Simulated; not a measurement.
The same ligand exchange along the group F, Cl, Br.

Calculated with an electronic-structure code (gas phase, PBE0-D4/def2-TZVP geometries, no zero-point term in ΔE). CCSD(T)/CBS is the MP2 limit (def2-TZVPP, def2-QZVPP) plus CCSD(T) − MP2 in def2-TZVPP, frozen cores. This one scheme is used for every species. Functionals use def2-TZVPP. For Br outer-core shells are correlated without core-valence functions, which leaves a few kJ/mol of doubt a bond. Scalar relativity is left out up to krypton. Each species was taken in one conformer, which may not be the lowest. Close contacts that the SMILES don't draw, and that count in the energies: Cl···B 2.22 Å in `B[SiH2]CCl`.

```json
{"reaction": "`B[SiH2]CF` + `C=N` → `B[SiH2]N=C` + `CF`", "ωB97X-V (kJ/mol)": "-54", "CCSD(T)/CBS(def2) (kJ/mol)": "-56"}
{"reaction": "`B[SiH2]CCl` + `C=N` → `B[SiH2]N=C` + `CCl`", "ωB97X-V (kJ/mol)": "-43", "CCSD(T)/CBS(def2) (kJ/mol)": "-41"}
{"reaction": "`B[SiH2]CBr` + `C=N` → `B[SiH2]N=C` + `CBr`", "ωB97X-V (kJ/mol)": "-42", "CCSD(T)/CBS(def2) (kJ/mol)": "-38"}
```

Largest T1 diagnostic: 0.013, for `B[SiH2]N=C`.

Wall-clock times of runs on species here (5 to 10 atoms): PBE0-D4/def2-TZVPP single point (8 runs), 0.55 to 4.1 s each; CCSD(T)/def2-TZVPP single point (8 runs), 1.5 s to 2.3 min each. They ran on 2 to 4 threads of AMD EPYC 7B13 or Arm Neoverse V2 (where recorded). Some hosts were shared, so the times are rough. The program was a development build.
